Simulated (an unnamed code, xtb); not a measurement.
## CH3ClFSi: which of two isomers lies lower

Structure X: `[CH2][Si@@H](F)Cl`, a doublet. Structure Y: `C[Si](F)Cl`, a doublet. Both are isolated molecules in the gas phase, relaxed with B3LYP-D3(BJ)/def2-SVP; the shapes shown needn't be the lowest conformers.

X (Å):

```xyz
7

C    -0.2238    0.0044   -1.1086
Cl   -1.5268   -2.3526    0.6234
F    -0.6593    0.2936    1.6658
Si   -0.1798   -0.7800    0.5469
H     1.1570   -1.2872    0.9226
H     0.5073   -0.2300   -1.8901
H    -1.0285    0.6861   -1.4059
```

Y (Å):

```yaml
atoms:
  - { symbol: C, position_ang: [-1.6186, 1.8183, -0.6825] }
  - { symbol: Cl, position_ang: [-1.0673, 1.5488, -3.8520] }
  - { symbol: F, position_ang: [-2.2731, 3.9275, -2.4679] }
  - { symbol: Si, position_ang: [-2.3170, 2.2992, -2.3609] }
  - { symbol: H, position_ang: [-1.5670, 0.7235, -0.5874] }
  - { symbol: H, position_ang: [-0.6009, 2.2348, -0.5943] }
  - { symbol: H, position_ang: [-2.2429, 2.2226, 0.1288] }
```

Energies in hartree; the thermal terms are from B3LYP-D3(BJ)/def2-SVP harmonic frequencies (ideal gas, rigid rotor, one conformer each, 298.15 K, 1 atm) and include the zero-point energy:

|  | X | Y |
| --- | --- | --- |
| E, CCSD(T)/def2-SVP | −887.793457 | −887.808243 |
| E, MP2/def2-SVP | −887.741456 | −887.759404 |
| E, MP2/def2-TZVPP | −888.357549 | −888.375748 |
| zero-point energy | 0.036455 | 0.040690 |
| H(298 K) − E | 0.043316 | 0.047283 |
| G(298 K) − E | 0.005615 | 0.010433 |

Task: Correct the CCSD(T) difference for the basis set by the MP2 change, then work out ΔE, ΔE₀, ΔH and ΔG for X → Y in kcal/mol (1 Eh = 627.51 kcal/mol) and the equilibrium ratio [Y]/[X].

Result: 1. Differences Y − X: CCSD(T) −0.014786, MP2 in the small set −0.017948, MP2 in the large set −0.018199 Eh.
2. ΔE = −0.014786 + (−0.018199 − (−0.017948)) = −0.015037 Eh = −9.44 kcal/mol.
3. ΔE₀ = ΔE + ΔZPE = −0.015037 + (+0.004235) Eh = −6.78 kcal/mol.
4. ΔH = ΔE + (+0.003967) Eh = −6.95 kcal/mol.
5. ΔG = ΔE + (+0.004818) Eh = −6.41 kcal/mol, so ΔS = (ΔH − ΔG)/T = −7.5 J/(mol K).
6. kT = 0.9442 mEh, so K = [Y]/[X] = exp(−ΔG/kT) = exp(+10.82) ≈ 5.0 × 10^4.

Structure Y is favoured at this temperature. An error of 1 kcal/mol in ΔG would change K by a factor of 5.4. Mirror images and further conformers aren't counted.

As drawn, Y has 1 C–H in place of 1 Si–H.

Other levels gave ΔE = −11.0 (GFN2-xTB); −10.6 (HF/STO-3G, GFN2-xTB geometries); −10.9 (r2SCAN-D4/def2-SVP, GFN2-xTB geometries); −10.9 (B3LYP-D3(BJ)/def2-SVP); −1.9 (HF/def2-SVP); −11.3 (MP2/def2-SVP); −9.3 (CCSD(T)/def2-SVP) kcal/mol. Open shells are spin-unrestricted. The correlated steps freeze 12 core orbitals. Programs: unnamed code, xtb 6.7.1.

Wall-clock times with 7 atoms in the input: unnamed code (12 runs), 0.24 s to 2.1 min each. They ran on one thread of Intel Xeon Platinum 8488C (Sapphire Rapids). The hosts were shared, and the unnamed code was a development build.
